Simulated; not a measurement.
Results of a calculation; reference values are marked as such.
How relativity changes the ionisation of neutral hassium ([Rn] 5f14 6d6 7s2) to Hs+ ([Rn] 5f14 6d5 7s2). Spin-unpolarised spherical Kohn-Sham, PBE, point nucleus unless stated (finite: rms radius 5.9666 fm), a radial shooting solver on a logarithmic mesh with Libxc functionals. A level marked "c x" has the speed of light scaled by that factor and shares open shells by 2j + 1; other Dirac levels either fill j = l - 1/2 first or share by 2j + 1.

level                               E(Hs) (hartree)  E(Hs+) (hartree)  IE (eV)   HOMO  <r> HOMO (bohr)
non-rel.                                -37559.1689       -37558.6959   12.871     7s            3.648
scalar-rel.                             -42624.9658       -42624.6173    9.483     6d            2.092
scalar-rel., finite nucleus             -42525.1463       -42524.7963    9.526     6d            2.090
Dirac, 2j+1 shares                      -42964.8830       -42964.5321    9.550  6d5/2            2.183
Dirac, low j first                      -42964.9941       -42964.6870    8.358  6d5/2            2.213
Dirac, 2j+1 shares, finite nucleus      -42861.2343       -42860.8817    9.593  6d5/2            2.181
Dirac, c x 1.25                         -40464.7667       -40464.3691   10.818  6d5/2            2.076
Dirac, c x 2                            -38544.6635       -38544.2190   12.094  7s1/2            3.463
Dirac, c x 100                          -37559.5347       -37559.0617   12.871  7s1/2            3.648

NIST Atomic Spectra Database: 7.6 eV (semi-empirical). The relativistic part of the total energy of Hs is -5302 hartree (Dirac, 2j+1 shares, finite nucleus), 14 % of the non-relativistic value. Spin polarisation and multiplet splitting of open shells are left out at every level.

Beside tabulated values, note that relativity, absent from the non-relativistic runs, is large for the heavy elements, and spin-unpolarised runs miss the spin-polarisation part of the exchange energy of open shells, and scalar-relativistic runs lack spin-orbit coupling.

Run times: 18 timed runs behind this took 0.14 to 0.24 s of wall time each (median 0.21 s), on one thread of Arm Neoverse V2. The hosts were shared, so the times are rough.
